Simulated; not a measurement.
Computed with an electronic-structure code on PBE0-D4/def2-TZVP structures; ΔE is electronic, products minus reactants. CCSD(T)/CBS adds triple-zeta CCSD(T) − MP2 to the extrapolated MP2 energy (def2 sets, frozen cores). Functionals use def2-TZVPP. B3LYP here is the variant with VWN-RPA as its local correlation; programs differ in this. Each species was taken in one conformer, which may not be the lowest.

Consider the isomerisation: `C=[C](C)[AlH][CH3]` → `CC/C=[CH]/[AlH2]`.

`C=[C](C)[AlH][CH3]`:

Cartesian coordinates in Å:
```
C 1.577 1.091 -1.101
C 0.538 0.352 -0.695
C -0.325 -0.366 -1.691
Al 0.259 0.295 1.236
C -1.200 -0.738 2.022
H 1.837 1.202 -2.155
H 2.217 1.619 -0.398
H -0.327 -1.446 -1.509
H -1.369 -0.046 -1.617
H 0.007 -0.199 -2.721
H 1.289 1.127 2.120
H -1.320 -0.567 3.095
H -1.030 -1.812 1.879
H -2.155 -0.513 1.536
```

`CC/C=[CH]/[AlH2]`:

Cartesian coordinates in Å:
```
C 1.879 0.169 1.183
C 0.925 -0.830 0.536
C -0.052 -0.168 -0.378
C -1.388 -0.193 -0.271
Al -2.472 0.755 -1.555
H 1.333 0.885 1.802
H 2.428 0.735 0.426
H 2.610 -0.339 1.815
H 0.385 -1.394 1.302
H 1.511 -1.556 -0.042
H 0.405 0.397 -1.195
H -1.795 -0.767 0.564
H -4.059 0.766 -1.478
H -1.711 1.539 -2.710
```

Q: Is it downhill or uphill in electronic energy at CCSD(T)/CBS, and by how much? (Best estimate.)

A: the program gave: Uphill: ΔE = +34.4 kJ/mol.

Q: What do these levels give: PBE-D4, B3LYP-D4, ωB97X-V, ωB97M-V, B2PLYP, HF/def2-TZVPP, SCS-MP2/def2-TZVPP, CCSD/def2-TZVPP, CCSD(T)/def2-TZVPP, MP2/def2-QZVPP, SCS-MP2/def2-QZVPP, HF/CBS(def2)? (Best estimate.)

A: the program gave: PBE-D4 37.2, B3LYP-D4 35.1, ωB97X-V 31.8, ωB97M-V 36.2, B2PLYP 34.2, HF/def2-TZVPP 22.5, SCS-MP2/def2-TZVPP 30.4, CCSD/def2-TZVPP 31.5, CCSD(T)/def2-TZVPP 32.7, MP2/def2-QZVPP 35.2, SCS-MP2/def2-QZVPP 31.5, HF/CBS(def2) 22.5 kJ/mol.

Largest T1 diagnostic among the species: 0.010.

In def2-TZVPP, CCSD(T) changes the Hartree–Fock value by +10.2 kJ/mol (the triples alone add +1.2 kJ/mol) and MP2 changes it by +11.7 kJ/mol.

Wall-clock times of runs on species here (14 atoms): PBE0-D4/def2-TZVPP single point (2 runs), 2.6 to 3.4 s each; PBE-D4/def2-TZVPP single point (2 runs), 2.9 to 3.2 s each; wB97X-V/def2-TZVPP single point (2 runs), 7.5 to 9.5 s each; wB97M-V/def2-TZVPP single point (2 runs), 11 to 14 s each; PBE0-D4/def2-TZVP relaxation (2 runs), 31 to 35 s each; CCSD(T)/def2-TZVPP single point (2 runs), 2.8 to 3.8 min each. They ran on 4 threads of Arm Neoverse V1 or Arm Neoverse V2. The hosts were shared with other jobs. The program was a development build.
